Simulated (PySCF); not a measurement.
# Telling isomers of C₅H₅F₃OSi apart by NMR

PySCF 2.14 calculation with GIAO PBE0/pcSseg-1 shieldings and structure optimised with GFN2-xTB; a single conformation, averaged over atoms made equivalent by symmetry, fast rotation or ring inversion, non-relativistic Hamiltonian, no solvent.

Scale: TMS for 1H (σ = 31.72 ppm), 13C (σ = 186.93 ppm) (reference shieldings calculated alike). Splittings of carbon signals by F and P are missing where no couplings were computed. Where no couplings were computed, multiplicities follow the n + 1 count of equivalent neighbours, and m marks all less simple cases (inequivalent or close neighbours, rings, F or P nearby). Shifts are as computed. Against solution values, carbons near 30 ppm lie about +3 ppm off and those near 130 ppm about +5 ppm. Of 1211 compounds with measured shifts, 218 miss one by over three times the rms of a fit or turn the order of signals round; such compounds aren't used in these exercises.

(1) Tabulate the signals of `FC(F)(F)c1coc([SiH3])c1`, `FC(F)(F)c1ccoc1[SiH3]` and their relative energies.

(2) What is the quickest way to tell FC(F)(F)c1coc([SiH3])c1 from FC(F)(F)c1ccoc1[SiH3]?

Answers

(1) 
```tsv
SMILES	carbon types	δC	δH	E rel. (kcal/mol)
FC(F)(F)c1coc([SiH3])c1	3×C 2×CH	154.7, 154.4, 132.4, 128.7, 127.5	8.23 (m, 1H), 7.33 (m, 1H), 4.50 (s, 3H)	0.0
FC(F)(F)c1ccoc1[SiH3]	3×C 2×CH	157.9, 151.8, 137.9, 133.3, 117.1	7.74 (m, 1H), 7.06 (m, 1H), 4.60 (s, 3H)	1.0
```

Energies are electronic energies at PBE0/pcSseg-1 on these geometries, without zero-point or thermal terms, each for the one conformer computed, which needn't be the lowest.

(2) Both give the same number of carbon signals, with the same numbers of each carbon type, so the positions decide. The first has an aromatic CH at 128.7 ppm, the second an aromatic CH at 117.1 ppm. Their most deshielded carbons lie at 154.7 and 157.9 ppm. In the proton spectra the most deshielded non-exchanging signals are 8.23 (m, 1H) and 7.74 (m, 1H).

Timing: of two timed runs behind this (PBE0/pcSseg-1 NMR shielding; inputs of 15 atoms), the shorter needed 62 s of wall time and the longer 71 s, on one thread of Arm Neoverse N1 (where recorded). Some hosts were shared, so the times are rough.
